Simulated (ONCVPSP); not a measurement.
## Pseudopotential generation for thorium: ONCV, LDA (Perdew-Wang 92), scalar-relativistic.

The input file (ONCVPSP 4.0.1):

```
# ATOM AND REFERENCE CONFIGURATION
# atsym  z   nc   nv     iexc    psfile
  Th 90.00   13    3  -001012      upf
#
#   n    l    f
    1    0    2.00
    2    0    2.00
    2    1    6.00
    3    0    2.00
    3    1    6.00
    3    2   10.00
    4    0    2.00
    4    1    6.00
    4    2   10.00
    4    3   14.00
    5    0    2.00
    5    1    6.00
    5    2   10.00
    6    0    2.00
    6    1    6.00
    6    2    1.00
#
# PSEUDOPOTENTIAL AND OPTIMIZATION
# lmax
    3
#
#   l,   rc,      ep,       ncon, nbas, qcut
    0    1.80    0.00    4    8    3.60
    1    2.30    0.00    4    7    6.20
    2    4.00    0.00    4    8    3.50
    3    3.25    0.13    5    8    3.20
#
# LOCAL POTENTIAL
# lloc, lpopt,  rc(5),   dvloc0
    4    3    1.40    6.00
#
# VANDERBILT-KLEINMAN-BYLANDER PROJECTORs
# l, nproj, debl
    0    2    0.90
    1    3    0.50
    2    2    3.80
    3    2    3.90
#
# MODEL CORE CHARGE
# icmod, fcfact, rcfact
    3    3.50    1.40
#
# LOG DERIVATIVE ANALYSIS
# epsh1, epsh2, depsh
   -4.00    5.00    0.02
#
# OUTPUT GRID
# rlmax, drl
    6.00    0.01
#
# TEST CONFIGURATIONS
# ncnf
    4
# nvcnf
#   n    l    f
    4
    6    0    2.00
    6    1    6.00
    6    2    2.00
    7    0    2.00
#
    4
    6    0    2.00
    6    1    6.00
    6    2    2.00
    7    0    1.00
#
    3
    6    0    2.00
    6    1    6.00
    6    2    2.00
#
    4
    6    0    1.00
    6    1    6.00
    6    2    2.00
    7    0    2.00
#
```

Command:

```bash
oncvpsp.x < Th.dat > Th.out
```

Resulting log (shortened: citation, most of the input echo, consistency checks and plot data are left out):

```
ONCVPSP  (Optimized Norm-Conservinng Vanderbilt PSeudopotential)
scalar-relativistic version 4.0.1

#   n    l    f        energy (Ha)
    1    0    2.00    -4.0425840E+03
    2    0    2.00    -7.5036120E+02
    2    1    6.00    -6.2800934E+02
    3    0    2.00    -1.8868194E+02
    3    1    6.00    -1.5454296E+02
    3    2   10.00    -1.2395932E+02
    4    0    2.00    -4.8036039E+01
    4    1    6.00    -3.6877548E+01
    4    2   10.00    -2.5329199E+01
    4    3   14.00    -1.2956137E+01
    5    0    2.00    -1.1249606E+01
    5    1    6.00    -7.8377487E+00
    5    2   10.00    -4.1765052E+00
    6    0    2.00    -2.5183781E+00
    6    1    6.00    -1.6697594E+00
    6    2    1.00    -8.4796123E-01

Reference configufation results
  iterations    22
  all-electron total energy (Ha)   -2.64328375D+04

Begin loop to  construct optimized pseudo wave functions
and semi-local pseudopoentials for all angular momenta

WARNING wellstate: negative energy specified for n= 7 l=  0
WARNING scattering state with energy  0.25000000
WARNING will be used for the first projector

   Wellstate for l =  0  n =  8
     eigenvalue =   0.2500
     asymptotic potential =   0.7500
     half-point radius =  3.1730

Calculating optimized projector #   1

 for l=   0

    Fraction of norm inside rc  0.746108
    Optimizing pswf for qcut=   3.61 a_B^-1,  ecut=   6.52 Ha
    Residual kinetic energy error=  2.65D-02 Ha

    Energy error per electron        Cutoff
         Ha          eV             Ha
         0.01000     0.27211       13.87
         0.00100     0.02721       48.88
         0.00010     0.00272       57.66
         0.00001     0.00027       80.50

Calculating optimized projector #   2

 for l=   0

    Fraction of norm inside rc  0.036388
    Optimizing pswf for qcut=   3.61 a_B^-1,  ecut=   6.52 Ha
    Residual kinetic energy error=  1.60D-02 Ha

    Energy error per electron        Cutoff
         Ha          eV             Ha
         0.01000     0.27211        7.19
         0.00100     0.02721       18.14
         0.00010     0.00272       50.60
         0.00001     0.00027       61.81

WARNING wellstate: negative energy specified for n= 7 l=  1
WARNING scattering state with energy  0.25000000
WARNING will be used for the first projector

   Wellstate for l =  1  n =  8
     eigenvalue =   0.2500
     asymptotic potential =   0.7500
     half-point radius =  4.3850

   Wellstate for l =  1  n =  9
     eigenvalue =   0.7500
     asymptotic potential =   1.2500
     half-point radius =  5.5807

Calculating optimized projector #   1

 for l=   1

    Fraction of norm inside rc  0.803136
    Optimizing pswf for qcut=   6.19 a_B^-1,  ecut=  19.18 Ha
    Residual kinetic energy error=  3.69D-07 Ha

    Energy error per electron        Cutoff
         Ha          eV             Ha
         0.01000     0.27211        9.05
         0.00100     0.02721       12.48
         0.00010     0.00272       14.91
         0.00001     0.00027       16.63

Calculating optimized projector #   2

 for l=   1

    Fraction of norm inside rc  0.065810
    Optimizing pswf for qcut=   6.19 a_B^-1,  ecut=  19.18 Ha
    Residual kinetic energy error=  1.32D-06 Ha

    Energy error per electron        Cutoff
         Ha          eV             Ha
         0.01000     0.27211        8.31
         0.00100     0.02721       12.55
         0.00010     0.00272       15.27
         0.00001     0.00027       17.41

Calculating optimized projector #   3

 for l=   1

    Fraction of norm inside rc  0.057878
    Optimizing pswf for qcut=   6.19 a_B^-1,  ecut=  19.18 Ha
    Residual kinetic energy error=  1.86D-06 Ha

    Energy error per electron        Cutoff
         Ha          eV             Ha
         0.01000     0.27211        8.63
         0.00100     0.02721       12.81
         0.00010     0.00272       15.55
         0.00001     0.00027       17.81

WARNING wellstate: moderately localized bound state found for n= 7 l=  2
WARNING scattering state with energy  0.05000000
WARNING will be used for the first projector

   Wellstate for l =  2  n =  8
     eigenvalue =   0.0500
     asymptotic potential =   0.5500
     half-point radius =  7.5522

Calculating optimized projector #   1

 for l=   2

    Fraction of norm inside rc  0.934024
    Optimizing pswf for qcut=   3.50 a_B^-1,  ecut=   6.12 Ha
    Residual kinetic energy error=  2.68D-06 Ha

    Energy error per electron        Cutoff
         Ha          eV             Ha
         0.01000     0.27211        3.29
         0.00100     0.02721        4.29
         0.00010     0.00272        5.02
         0.00001     0.00027        5.71

Calculating optimized projector #   2

 for l=   2

    Fraction of norm inside rc  0.225059
    Optimizing pswf for qcut=   3.50 a_B^-1,  ecut=   6.12 Ha
    Residual kinetic energy error=  1.15D-05 Ha

    Energy error per electron        Cutoff
         Ha          eV             Ha
         0.01000     0.27211        3.48
         0.00100     0.02721        4.60
         0.00010     0.00272        5.36
         0.00001     0.00027        6.33

WARNING wellstate: localized bound state found for n= 5 l= 3
WARNING this state with energy -0.96125136
WARNING will be used for the first projector

WARNING wellstate: moderately localized bound state found for n= 6 l=  3
WARNING scattering state with energy  0.05000000
WARNING will be used for the first projector

   Wellstate for l =  3  n =  7
     eigenvalue =   0.0500
     asymptotic potential =   0.5500
     half-point radius =  7.1881

Calculating optimized projector #   1

 for l=   3

    Fraction of norm inside rc  0.980531
    Optimizing pswf for qcut=   3.19 a_B^-1,  ecut=   5.10 Ha
    Residual kinetic energy error=  4.10D-01 Ha

    Energy error per electron        Cutoff
         Ha          eV             Ha
         0.01000     0.27211       22.01
         0.00100     0.02721       25.24
         0.00010     0.00272       27.71
         0.00001     0.00027       34.73

Calculating optimized projector #   2

 for l=   3

    Fraction of norm inside rc  0.206571
    Optimizing pswf for qcut=   3.19 a_B^-1,  ecut=   5.10 Ha
    Residual kinetic energy error=  2.68D-01 Ha

    Energy error per electron        Cutoff
         Ha          eV             Ha
         0.01000     0.27211       13.70
         0.00100     0.02721       27.12
         0.00010     0.00272       31.32
         0.00001     0.00027       34.08

Construct Vanderbilt / Kleinmman-Bylander projectors

B matrix Hermiticity error, ll=   0
   1   2   -2.6681E-04

  Orthonormal projector coefficients  8.0699E+00  2.9841E+00

B matrix Hermiticity error, ll=   1
   1   2   -1.6042E-04
   1   3    1.8181E-04
   2   3    1.8071E-05

  Orthonormal projector coefficients  6.2217E+00  1.5001E+00  1.9271E-01

B matrix Hermiticity error, ll=   2
   1   2   -4.5828E-05

  Orthonormal projector coefficients  3.7989E+00  7.2479E-01

B matrix Hermiticity error, ll=   3
   1   2   -8.6361E-05

  Orthonormal projector coefficients -4.0285E+00 -3.1403E+00

Model core correction analysis
  based on d2Exc/dn_idn_j

d2excae - all-electron derivatives

   -2.166886D-02   -1.845704D-02   -9.107481D-03
   -1.845698D-02   -2.010337D-02   -1.519515D-02
   -9.106977D-03   -1.519303D-02   -2.508456D-02

d2excps - pseudofunction derivatives with no core correction

   -3.696506D-02   -2.658073D-02   -1.198660D-02
   -2.658190D-02   -2.536101D-02   -1.716861D-02
   -1.198655D-02   -1.716656D-02   -2.611072D-02

rms 2nd derivative error    6.823558E-03

rmatch, rhocmatch    1.3420    3.0299

Teter function model core charge with specified parameters

d2excps - pseudofunction derivatives with core correction

   -2.408207D-02   -1.999510D-02   -1.004661D-02
   -1.999511D-02   -2.088350D-02   -1.557585D-02
   -1.004613D-02   -1.557364D-02   -2.535920D-02

rms 2nd derivative error    1.215311E-03

Pseudoatom total energy  -34.760260

Diagnostic tests using Vanderbilt-Kleinman-Bylander pseudopotentials
  1 or more projectors used as specified by nproj input data

   l    rcore       rmatch      e in        delta e   norm test  slope test

   0   1.8098500   1.8648010  -2.5183781  -0.0000088   1.0001266   1.0001404
   0   1.8098500   1.8648010   0.2500000   0.0000229   1.0004857   1.0004857

   1   2.3129156   2.3831408  -1.6697594  -0.0000023   1.0001020   1.0001116
   1   2.3129156   2.3831408   0.2500000   0.0000194   1.0002629   1.0002629
   1   2.3129156   2.3831408   0.7500000   0.0000332   1.0002625   1.0002625

   2   4.0102737   4.1320343  -0.8479612  -0.0000001   1.0000338   1.0000370
   2   4.0102737   4.1320343   0.0500000   0.0000033   1.0000784   1.0000784

   3   3.2527051   3.3514643  -0.9612514  -0.0000003   1.0001580   1.0001630
   3   3.2527051   3.3514643   0.0500000   0.0000044   1.0000910   1.0000910

 Testing for bound ghosts
   n   l    E NL Schr. Eq   E Basis Diag.   E Cutoff

   1   0       -2.518387       -2.518363     80.20

   2   1       -1.669762       -1.669755     56.72

   3   2       -0.847961       -0.847922     21.56

   4   3       -0.961252       -0.961208     36.96

 Testing for highly-localized positive-energy ghosts
       l    <radius>/rc     E Basis Diag.   E Cutoff

       0        0.807293        4.039080     80.20  WARNING - GHOST(+)

       1        0.886341        8.043127     56.72  WARNING - GHOST(+)

Test configuration 0

   n   l     f        eae           eps        diff
   1   0  2.0000-4042.58398321
   2   0  2.0000 -750.36120255
   2   1  6.0000 -628.00933959
   3   0  2.0000 -188.68194417
   3   1  6.0000 -154.54295525
   3   2 10.0000 -123.95932469
   4   0  2.0000  -48.03603913
   4   1  6.0000  -36.87754808
   4   2 10.0000  -25.32919858
   4   3 14.0000  -12.95613666
   5   0  2.0000  -11.24960643
   5   1  6.0000   -7.83774873
   5   2 10.0000   -4.17650517
   6   0  2.0000   -2.51837814   -2.51838693   -8.79D-06
   6   1  6.0000   -1.66975942   -1.66976173   -2.31D-06
   6   2  1.0000   -0.84796123   -0.84796131   -7.07D-08

    Total energies and differences
      AE_ref= -2.64328375D+04  AE_tst= -2.64328375D+04  dif=  0.00D+00
      PS_ref= -3.47602603D+01  PS_tst= -3.47602603D+01  dif=  0.00D+00
      PSP excitation error=  0.00D+00

Test configuration 1

   n   l     f        eae           eps        diff
   1   0  2.0000-4041.74244746
   2   0  2.0000 -749.51981930
   2   1  6.0000 -627.16801338
   3   0  2.0000 -187.84132150
   3   1  6.0000 -153.70237227
   3   2 10.0000 -123.11860242
   4   0  2.0000  -47.19645712
   4   1  6.0000  -36.03813182
   4   2 10.0000  -24.48988298
   4   3 14.0000  -12.11687405
   5   0  2.0000  -10.41316956
   5   1  6.0000   -7.00235313
   5   2 10.0000   -3.34303967
   6   0  2.0000   -1.69671610   -1.69623471    4.81D-04
   6   1  6.0000   -0.86283675   -0.86285317   -1.64D-05
   6   2  2.0000   -0.11784541   -0.11830840   -4.63D-04
   7   0  2.0000   -0.16785143   -0.16767183    1.80D-04

    Total energies and differences
      AE_ref= -2.64328375D+04  AE_tst= -2.64342556D+04  dif= -1.42D+00
      PS_ref= -3.47602603D+01  PS_tst= -3.61787990D+01  dif= -1.42D+00
      PSP excitation error=  5.31D-04

Test configuration 2

   n   l     f        eae           eps        diff
   1   0  2.0000-4041.96795359
   2   0  2.0000 -749.74453424
   2   1  6.0000 -627.39272946
   3   0  2.0000 -188.06611678
   3   1  6.0000 -153.92716684
   3   2 10.0000 -123.34333997
   4   0  2.0000  -47.42126630
   4   1  6.0000  -36.26292909
   4   2 10.0000  -24.71465612
   4   3 14.0000  -12.34164937
   5   0  2.0000  -10.63768150
   5   1  6.0000   -7.22675541
   5   2 10.0000   -3.56718222
   6   0  2.0000   -1.91984152   -1.92021311   -3.72D-04
   6   1  6.0000   -1.08485997   -1.08514085   -2.81D-04
   6   2  2.0000   -0.32446354   -0.32496326   -5.00D-04
   7   0  1.0000   -0.35685952   -0.35680633    5.32D-05

    Total energies and differences
      AE_ref= -2.64328375D+04  AE_tst= -2.64339951D+04  dif= -1.16D+00
      PS_ref= -3.47602603D+01  PS_tst= -3.59183521D+01  dif= -1.16D+00
      PSP excitation error=  5.75D-04

Test configuration 3

   n   l     f        eae           eps        diff
   1   0  2.0000-4042.22747382
   2   0  2.0000 -750.00301439
   2   1  6.0000 -627.65120642
   3   0  2.0000 -188.32462215
   3   1  6.0000 -154.18566755
   3   2 10.0000 -123.60178072
   4   0  2.0000  -47.67968565
   4   1  6.0000  -36.52131682
   4   2 10.0000  -24.97300284
   4   3 14.0000  -12.59999370
   5   0  2.0000  -10.89541075
   5   1  6.0000   -7.48424356
   5   2 10.0000   -3.82415528
   6   0  2.0000   -2.17438738   -2.17595695   -1.57D-03
   6   1  6.0000   -1.33661695   -1.33729411   -6.77D-04
   6   2  2.0000   -0.55503339   -0.55554537   -5.12D-04

    Total energies and differences
      AE_ref= -2.64328375D+04  AE_tst= -2.64335367D+04  dif= -6.99D-01
      PS_ref= -3.47602603D+01  PS_tst= -3.54597345D+01  dif= -6.99D-01
      PSP excitation error=  3.69D-04

Test configuration 4

   n   l     f        eae           eps        diff
   1   0  2.0000-4042.19561496
   2   0  2.0000 -749.96732920
   2   1  6.0000 -627.61548820
   3   0  2.0000 -188.28805669
   3   1  6.0000 -154.14904880
   3   2 10.0000 -123.56510851
   4   0  2.0000  -47.64164017
   4   1  6.0000  -36.48296776
   4   2 10.0000  -24.93438070
   4   3 14.0000  -12.56127249
   5   0  2.0000  -10.85065663
   5   1  6.0000   -7.43686304
   5   2 10.0000   -3.77021739
   6   0  1.0000   -2.07625977   -2.08238384   -6.12D-03
   6   1  6.0000   -1.21262441   -1.21452061   -1.90D-03
   6   2  2.0000   -0.39516285   -0.39426837    8.94D-04
   7   0  2.0000   -0.39722698   -0.39790289   -6.76D-04

    Total energies and differences
      AE_ref= -2.64328375D+04  AE_tst= -2.64323749D+04  dif=  4.63D-01
      PS_ref= -3.47602603D+01  PS_tst= -3.42943465D+01  dif=  4.66D-01
      PSP excitation error= -3.31D-03
```

The run took about 5.2 s on one core of a shared server CPU.
